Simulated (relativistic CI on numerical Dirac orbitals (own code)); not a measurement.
# Inner-shell lines of Zr XIX

Computed by Dirac-Coulomb-Breit CI, orbitals from a KLI potential per configuration, model QED, unscaled Slater integrals (own radial code, finite nucleus).

Configurations in the expansion (outside the closed core 2s2 2p6 3s2 3p6): 1s2 3d4, 1s 3d4 4p. Levels of other configurations are missing.

The table holds the strongest lines. The upper levels have an inner-shell vacancy. Auger decay, open to those above the ionisation limit, is not computed, and radiative decays to configurations outside the model are missing too. Absolute energies can be off by a few tenths of a per cent, so close lines can change order. LS names give the leading component, which can be well under half, for lower levels too. Brackets number the levels in order of energy.

| λ (Å) | Upper | Lower | A (s⁻¹) | gA (s⁻¹) |
| --- | --- | --- | --- | --- |
| 0.680597 | 1s 3d4 4p 5H°_7 [92] | 1s2 3d4 3H_6 [11] | 2.12e+13 | 3.18e+14 |
| 0.680556 | 1s 3d4 4p 5G°_6 [104] | 1s2 3d4 3H_6 [11] | 2.95e+13 | 3.83e+14 |
| 0.680413 | 1s 3d4 4p 5F°_5 [71] | 1s2 3d4 5D_4 [5] | 5.24e+13 | 5.77e+14 |
| 0.680357 | 1s 3d4 4p 5F°_3 [68] | 1s2 3d4 5D_2 [3] | 7.52e+13 | 5.26e+14 |
| 0.680355 | 1s 3d4 4p 5F°_4 [78] | 1s2 3d4 5D_3 [4] | 4.53e+13 | 4.08e+14 |
| 0.680354 | 1s 3d4 4p 5F°_5 [81] | 1s2 3d4 5D_4 [5] | 3.27e+13 | 3.60e+14 |
| 0.680353 | 1s 3d4 4p 3I°_6 [158] | 1s2 3d4 3H_5 [8] | 3.23e+13 | 4.20e+14 |
| 0.680352 | 1s 3d4 4p 3G°_4 [169] | 1s2 3d4 3G_3 [10] | 4.00e+13 | 3.60e+14 |
| 0.680352 | 1s 3d4 4p 3G°_4 [140] | 1s2 3d4 3H_4 [7] | 4.44e+13 | 3.99e+14 |
| 0.680344 | 1s 3d4 4p 3I°_7 [178] | 1s2 3d4 3H_6 [11] | 9.04e+13 | 1.36e+15 |
| 0.68034 | 1s 3d4 4p 1I°_6 [252] | 1s2 3d4 1I_6 [19] | 6.52e+13 | 8.47e+14 |
| 0.68034 | 1s 3d4 4p 3I°_5 [143] | 1s2 3d4 3H_4 [7] | 6.02e+13 | 6.62e+14 |
| 0.680339 | 1s 3d4 4p 3F°_2 [342] | 1s2 3d4 3F_2 [28] | 5.90e+13 | 2.95e+14 |
| 0.680338 | 1s 3d4 4p 3H°_4 [222] | 1s2 3d4 3F_3 [16] | 4.01e+13 | 3.60e+14 |
| 0.680338 | 1s 3d4 4p 3G°_5 [218] | 1s2 3d4 3G_4 [15] | 5.92e+13 | 6.51e+14 |
| 0.680337 | 1s 3d4 4p 3F°_3 [80] | 1s2 3d4 5D_3 [4] | 4.24e+13 | 2.97e+14 |
| 0.680336 | 1s 3d4 4p 3G°_5 [200] | 1s2 3d4 3F_4 [13] | 4.11e+13 | 4.53e+14 |
| 0.680333 | 1s 3d4 4p 3H°_6 [240] | 1s2 3d4 3G_5 [17] | 6.84e+13 | 8.89e+14 |
| 0.680323 | 1s 3d4 4p 3H°_6 [189] | 1s2 3d4 3H_6 [11] | 2.41e+13 | 3.13e+14 |
| 0.680318 | 1s 3d4 4p 3F°_4 [282] | 1s2 3d4 1G_4 [22] | 4.05e+13 | 3.64e+14 |
| 0.680317 | 1s 3d4 4p 1K°_7 [263] | 1s2 3d4 1I_6 [19] | 9.09e+13 | 1.36e+15 |
| 0.680316 | 1s 3d4 4p 3G°_5 [341] | 1s2 3d4 3F_4 [27] | 6.37e+13 | 7.01e+14 |
| 0.680311 | 1s 3d4 4p 1G°_4 [321] | 1s2 3d4 1F_3 [25] | 7.21e+13 | 6.49e+14 |
| 0.680309 | 1s 3d4 4p 1H°_5 [285] | 1s2 3d4 1G_4 [22] | 7.56e+13 | 8.31e+14 |
| 0.680302 | 1s 3d4 4p 3F°_4 [267] | 1s2 3d4 3D_3 [18] | 3.87e+13 | 3.48e+14 |
| 0.680292 | 1s 3d4 4p 1H°_5 [270] | 1s2 3d4 1I_6 [19] | 5.83e+13 | 6.42e+14 |
| 0.680291 | 1s 3d4 4p 3G°_5 [345] | 1s2 3d4 3F_4 [27] | 3.64e+13 | 4.00e+14 |
| 0.680289 | 1s 3d4 4p 3F°_4 [347] | 1s2 3d4 3F_4 [27] | 4.40e+13 | 3.96e+14 |
| 0.680289 | 1s 3d4 4p 1F°_3 [388] | 1s2 3d4 1D_2 [33] | 4.91e+13 | 3.44e+14 |
| 0.680287 | 1s 3d4 4p 1G°_4 [373] | 1s2 3d4 1G_4 [32] | 6.99e+13 | 6.29e+14 |
| 0.680286 | 1s 3d4 4p 1H°_5 [374] | 1s2 3d4 1G_4 [32] | 9.31e+13 | 1.02e+15 |
| 0.680281 | 1s 3d4 4p 3G°_4 [359] | 1s2 3d4 3F_3 [29] | 3.57e+13 | 3.21e+14 |
| 0.680275 | 1s 3d4 4p 3G°_5 [262] | 1s2 3d4 3G_5 [17] | 5.32e+13 | 5.85e+14 |
| 0.680274 | 1s 3d4 4p 5D°_4 [105] | 1s2 3d4 5D_4 [5] | 5.65e+13 | 5.09e+14 |
| 0.680224 | 1s 3d4 4p 1D°_2 [390] | 1s2 3d4 1D_2 [33] | 9.73e+13 | 4.86e+14 |

Run time: the run behind this took 0.69 s on one thread (processor not recorded).
